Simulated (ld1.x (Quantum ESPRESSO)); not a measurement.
## Building the TM potential for dysprosium (PW91, fully relativistic).

```
Element                 : dysprosium
Generator               : ld1.x (Quantum ESPRESSO) 7.5
Type                    : norm-conserving Troullier–Martins (Kleinman–Bylander form)
Functional              : PW91
Relativity              : fully relativistic
Frozen core             : [Kr] 4d10 5s2
Valence charge          : 18
Reference configuration : 4f9 5p6 5d1 6s2 6p0
Partial waves           : 5p (bound): rc 1.95 bohr; 5d (bound): rc 2.65 bohr; 4f (bound): rc 1.05 bohr; 6s (bound): rc 3.40 bohr
Local potential         : the s channel
Core correction         : Bessel-smoothed model core inside 0.60 bohr
```

Open shells are filled in proportion to 2j + 1 (rel_dist='average').

All-electron outer shells of the reference configuration (PW91, scalar-relativistic, ld1.x):

| shell | level (eV) | outermost node (bohr) | outermost maximum (bohr) |
| --- | --- | --- | --- |
| 4d | -160.12 | 0.26 | 0.53 |
| 5s | -52.88 | 0.63 | 1.14 |
| 5p | -28.55 | 0.67 | 1.30 |
| 4f | -9.24 | – | 0.53 |
| 6s | -4.31 | 1.54 | 3.27 |
| 5d | -2.36 | 0.76 | 1.91 |
| 6p | -1.37 | 1.86 | 4.47 |

Q: Estimate the cutoffs (Ry, on a coarse ladder) from which the occupation-weighted sum of valence levels, in a spherical-Bessel basis at the reference potential, stays within 10 and 1 mRy of its value at 400 Ry.

A: over 300 Ry and over 300 Ry.

Q: Does the potential have ghost states?

A: No extra level below or beside the all-electron valence levels (p1/2, p3/2, d3/2, d5/2, f5/2, f7/2, s tested).

Q: Which valence shell sets the plane-wave cutoff?

A: 4f: its level needs over 300 Ry to come within 1 mRy, against 35 Ry for 5p.

Q: Tests: 4f10 5p6 5d0 6s2 6p0; 4f10 5p6 5d0 6s1 6p0; 4f10 5p6 5d0 6s0 6p0; 4f10 5p6 5d0 6s1.5 6p0; 4f9 5p6 5d0 6s0 6p0; 4f8 5p6 5d0 6s0 6p0; 4f10 5p6 5d0 6s0 6p1. Which has the largest error in its energy relative to the reference configuration, and how large is it?

A: 4f10 5p6 5d0 6s0 6p1, with -1938 meV (all-electron minus pseudo) on +5.39 eV.

The calculation behind this took 2.6 s (wall time) on one thread (processor not recorded).
